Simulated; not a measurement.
The numbers below are computed, except where a source is named.
Cf4+, configuration [Rn] 5f8.

Code: a radial shooting solver on a logarithmic mesh with Libxc functionals. Model: Dirac Kohn-Sham, PBE, spin-unpolarised, spherical densities, finite nucleus; open shells fill j = l - 1/2 first; Fermi nuclear charge, rms radius 5.84 fm (estimated from 0.836 A^(1/3) + 0.57 fm).

Energy parts (hartree):
part                       energy
total                 -33072.6171
kinetic                41979.6852
electron-nucleus      -86581.4524
Hartree                12066.8069
exchange-correlation    -537.6568

Orbitals (lengths in bohr, moments of r in powers of bohr):
orbital  occ.  eigenvalue (hartree)      <r>
1s1/2       2             -4966.781  0.01240
2s1/2       2             -951.9951  0.05117
2p1/2       2             -921.3720  0.04100
2p3/2       4             -727.8618  0.05209
3s1/2       2             -246.3591   0.1336
3p1/2       2             -232.0768   0.1250
3p3/2       4             -186.7557   0.1448
3d3/2       4             -164.1461   0.1244
3d5/2       6             -155.3041   0.1301
4s1/2       2             -66.26369   0.2887
4p1/2       2             -59.63949   0.2858
4p3/2       4             -47.44993   0.3239
4d3/2       4             -36.93840   0.3182
4d5/2       6             -34.75028   0.3293
4f5/2       6             -20.90447   0.3131
4f7/2       8             -20.30472   0.3184
5s1/2       2             -16.39930   0.5899
5p1/2       2             -13.69313   0.6085
5p3/2       4             -10.59037   0.6884
5d3/2       4              -6.61021   0.7550
5d5/2       6              -6.14605   0.7822
5f5/2       6              -1.81252    1.072
5f7/2       2              -1.74485    1.098
6s1/2       2              -3.64545    1.275
6p1/2       2              -2.81249    1.399
6p3/2       4              -2.26872    1.615

The highest occupied level is 5f7/2 at -47.480 eV. For comparison, the ionisation energy in NIST's Atomic Spectra Database is 52 eV (theoretical). In exact Kohn-Sham theory the highest level is minus the ionisation energy, but local and semilocal functionals leave it too shallow, through self-interaction and a potential that decays too fast; potentials with the right tail come closer. Summed over all electrons, <r^2> = 45.33 bohr^2, which gives a Langevin (diamagnetic) susceptibility term of -35.9 x 10^-6 cm^3/mol. The density falls to 0.001 e/bohr^3 at r = 3.23 bohr.

Beside tabulated values, note that spin-unpolarised runs miss the spin-polarisation part of the exchange energy of open shells.

The run behind this needed 0.19 s on one thread (processor not recorded).
